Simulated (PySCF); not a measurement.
Electron correlation in Ti⁻ (titanium, charge -1)

[Ar] 3d3 4s2, high-spin 4F determinant. Computed with PySCF 2.14 in def2-QZVPPD (11s6p5d3f2g, 93 functions), with the non-relativistic Hamiltonian (point nucleus). Frozen: [Ar]; 5 electrons correlated.

```json
{"level": "CCSD", "correlation energy (mhartree)": "-78.05"}
{"level": "(T)", "correlation energy (mhartree)": "-5.70"}
{"level": "CCSD(T)", "correlation energy (mhartree)": "-83.75"}
```

Diagnostics: T1 = 0.071, D1 = 0.1882, largest double amplitude 0.090.

T1 exceeds 0.03, a sign that the reference determinant is poor.

Cost of the coupled-cluster step: 22 s of wall time on 1 thread of Neoverse-V1 (shared host), for 5 correlated electrons.
